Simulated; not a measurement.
Compare A (`B1COCO1`) with its isomer B (`CBOC=O`).

Calculated with an electronic-structure code (gas phase, PBE0-D4/def2-TZVP geometries, no zero-point term in ΔE). CBS: MP2 limit from def2 TZ/QZ plus the TZ coupled-cluster correction, frozen cores. DFT in def2-TZVPP. One conformer a species, not always the lowest.

(1) Which isomer does CCSD(T)/CBS put lower? Give the gap. (Estimate.)

(2) Give E(B) − E(A) in kcal/mol with PBE-D4, PBE0-D4, MP2/def2-TZVPP, CCSD(T)/def2-TZVPP, ωB97M-V, CCSD/def2-TZVPP, CCSD(T)/def2-SVP. (An estimate is asked.)

(3) Does the order hold for the free energy at 298.15 K (harmonic terms from PBE0-D4)? (Best estimate.)

Largest T1 diagnostic: 0.015.

Results:

(1) The program gave: B, by 14.8 kcal/mol.

(2) Computed: PBE-D4 -15.6, PBE0-D4 -13.5, MP2/def2-TZVPP -16.1, CCSD(T)/def2-TZVPP -15.3, ωB97M-V -15.0, CCSD/def2-TZVPP -15.1, CCSD(T)/def2-SVP -17.8. None reverses the order clearly.

(3) The program gave: Yes: G(B) − G(A) = -19.1 kcal/mol, for one conformer each.

From r2SCAN to r2SCAN0 (25 % exact exchange), in def2-TZVPP and without D4, E(B) − E(A) moves by +1.8 kcal/mol. In def2-TZVPP, CCSD(T) changes the Hartree–Fock value by +3.7 kcal/mol (the triples alone add −0.2 kcal/mol) and MP2 changes it by +3.0 kcal/mol.

Wall-clock times of runs on species here (10 atoms): PBE-D4/def2-TZVPP single point (2 runs), 2.1 to 2.4 s each; CCSD(T)/def2-SVP single point (2 runs), 4.2 to 4.3 s each; PBE0-D4/def2-TZVP relaxation (2 runs), 23 to 38 s each; PBE0-D4/def2-TZVP vibrational analysis (2 runs), 1.9 to 2.1 min each. They ran on 2 threads of Intel Xeon Platinum 8488C. The hosts were shared, and the program was a development build.
